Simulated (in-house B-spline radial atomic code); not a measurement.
Inner levels of tennessine as electrons are removed. A shift is the extra binding of the orbital against the neutral atom ([Rn] 5f14 6d10 7s2 7p5). The density at the nucleus is averaged over the nuclear charge. Computed with a radial B-spline atomic code at the basis-set limit: Dirac-Hartree-Fock, average of the configuration, finite nuclei.

For ions that NIST doesn't list, the configuration is carried over from the isoelectronic series.

```
  ion      configuration  shift of 4p1/2 (eV)  shift of 2p3/2 (eV)  shift of 4s1/2 (eV)  radius of 4p1/2 (bohr)  radius of 2p3/2 (bohr)  radius of 4s1/2 (bohr)  Σ<r²> (bohr²)  change of density at nucleus (bohr⁻³)
Ts80+           [Kr] 4d1              4804.83               5629.7              4788.49                 0.19128                0.042293                 0.19735        0.69053                               -68856.9
Ts81+  [Ar] 3d10 4s2 4p6              4914.78              5781.54              4898.29                 0.19077                0.042284                 0.19687        0.63323                               -59300.1
Ts82+  [Ar] 3d10 4s2 4p5              5027.96              5937.65               5003.3                  0.1902                0.042275                 0.19637        0.57832                                 -76823
Ts83+  [Ar] 3d10 4s2 4p4              5141.67              6094.74              5108.78                 0.18968                0.042264                 0.19588        0.52408                               -94628.4
Ts84+  [Ar] 3d10 4s2 4p3              5255.93              6252.81              5214.73                 0.18917                0.042253                 0.19538        0.47051                                -112718
Ts85+  [Ar] 3d10 4s2 4p2              5370.73              6411.86              5321.14                 0.18866                0.042242                 0.19489        0.41758                                -131101
Ts86+  [Ar] 3d10 4s2 4p1              5486.08              6571.88              5428.02                 0.18815                0.042231                  0.1944         0.3653                                -149776
```

Run times: 8 timed runs behind this needed 0.3 to 3.8 s of wall time each (median 0.56 s), on one thread (processor not recorded).
